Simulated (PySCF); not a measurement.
Compound: Cu2O4(CO2)- cluster complex, CCu₂O₆ (charge -1 and doublet state).
Bonds: O1–C2 (double), C2–O3, O3–Cu4, Cu4–O5, O5–Cu6, Cu6–O7, O7–O8, Cu4–O9, C2–O9, Cu6–O8.

Computed with PBE0-D3(BJ)/def2-SVP geometry optimisation, gas phase in PySCF 2.14.0.

Problem. How far are the bound atoms from Cu4?

Solution. 3 atoms: O5 1.798 Å, O3 1.913 Å, O9 1.915 Å. The nearest atom not counted as bound is C2, at 2.35 Å.

Problem. List the angles at Cu4.

Solution. 
```json
{"angle": "O5–Cu4–O9", "degrees": "145.9", "distance of the outer atoms (Å)": "3.55"}
{"angle": "O3–Cu4–O5", "degrees": "145.7", "distance of the outer atoms (Å)": "3.55"}
{"angle": "O3–Cu4–O9", "degrees": "68.5", "distance of the outer atoms (Å)": "2.15"}
```

Problem. What is the shape at Cu4?

Solution. Planar: angles 145.9°, 145.7° and 68.5°, sum 360.0°, 0.00 Å off the plane of its three neighbours. The Cu–O distances aren't all alike: 1.798 to 1.915 Å. Differences among atoms that C2 makes equivalent are scatter left by the optimiser.

Problem. How far are the bound atoms from Cu6?

Solution. 3 atoms: O5 1.709 Å, O7 1.982 Å, O8 1.985 Å. The nearest atom not counted as bound is Cu4, at 3.51 Å.

Problem. List the angles at Cu6.

Solution. 
| angle | degrees | distance of the outer atoms (Å) |
| --- | --- | --- |
| O5–Cu6–O7 | 161.0 | 3.64 |
| O5–Cu6–O8 | 160.6 | 3.64 |
| O7–Cu6–O8 | 38.4 | 1.31 |

Problem. Describe the arrangement about Cu6 in numbers.

Solution. Angles 161.0°, 160.6° and 38.4°. Some of the bound atoms are bonded to each other. The Cu–O distances aren't all alike: 1.709 to 1.985 Å. Differences among atoms that C2 makes equivalent are scatter left by the optimiser.

Problem. What are the other bond lengths?

Solution. O1=C2 1.215 Å; C2–O3, C2–O9 1.321 Å; O7–O8 1.305 Å.

Problem. Give some angles away from the centre.

Solution. O1–C2–O3 125.4°, O3–C2–O9 109.2°, C2–O3–Cu4 91.2°, Cu4–O5–Cu6 179.2°, Cu6–O7–O8 70.9°.

Problem. What are the rotational constants (commonest isotopes, rigid rotor)?

Solution. A = 9961, B = 287.8, C = 281.1 MHz: a near-prolate asymmetric top.

Point group: C2 (every atom within 0.08 Å of its image). Charge -1, doublet. ⟨S²⟩ = 1.684 (exact for a doublet: 0.75). PBE0-D3(BJ)/def2-SVP frequencies: not computed here.

The run took 8.4 min of wall time on an Arm Neoverse V1 with one thread, no GPU, shared host with 32 logical CPUs at a one-minute load of 15, and the process peaked at 0.87 GiB of memory. These figures are those of the optimisation.
